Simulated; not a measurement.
Results of a calculation; reference values are marked as such.
The radon ion Rn4+, configuration [Hg] 6p2 (the NIST ground configuration). Level of theory: Dirac Kohn-Sham, BP86, spin-unpolarised, spherical densities, point nucleus; open shells are shared between the two j in proportion to 2j + 1 (a radial shooting solver on a logarithmic mesh with Libxc functionals). Some entries of the table are withheld. Estimate them.

orbital,occ.,eigenvalue (eV),<r^2> (bohr^2)
1s1/2,2,-98510.97,0.0003148
2s1/2,2,-17956.09,0.004691
2p1/2,2,-17273.80,0.003277
2p3/2,4,-14521.10,0.004451
3s1/2,2,-4436.229,0.03035
3p1/2,2,(1),(2)
3p3/2,4,(3),(4)
3d3/2,4,(5),0.02553
3d5/2,6,(6),0.02721
4s1/2,2,-1090.962,0.1435
4p1/2,2,-955.0768,0.1446
4p3/2,4,-798.5743,0.1741
4d3/2,4,-579.2038,0.1776
4d5/2,6,-550.0630,0.1875
4f5/2,6,-263.8037,0.1936
4f7/2,8,-256.7591,0.1990
5s1/2,2,-244.6476,0.6614
5p1/2,2,-195.4220,0.7386
5p3/2,4,-162.6027,0.8980
5d3/2,4,-91.9956,(7)
5d5/2,6,-87.4983,(8)
6s1/2,2,-61.9886,3.386
6p1/2,0.666667,-48.7920,4.240
6p3/2,1.33333,-43.4755,5.082
7s1/2,0,-25.2794,13.86
5f5/2,0,-24.8890,4.998
5f7/2,0,-24.6302,5.139

Answer. 
(1) 3p1/2 eigenvalue (eV): -4127.576
(2) 3p1/2 <r^2> (bohr^2): 0.02746
(3) 3p3/2 eigenvalue (eV): -3504.984
(4) 3p3/2 <r^2> (bohr^2): 0.03371
(5) 3d3/2 eigenvalue (eV): -3005.631
(6) 3d5/2 eigenvalue (eV): -2875.367
(7) 5d3/2 <r^2> (bohr^2): 1.252
(8) 5d5/2 <r^2> (bohr^2): 1.331

The calculation behind this took 0.19 s of wall time on one thread (processor not recorded).
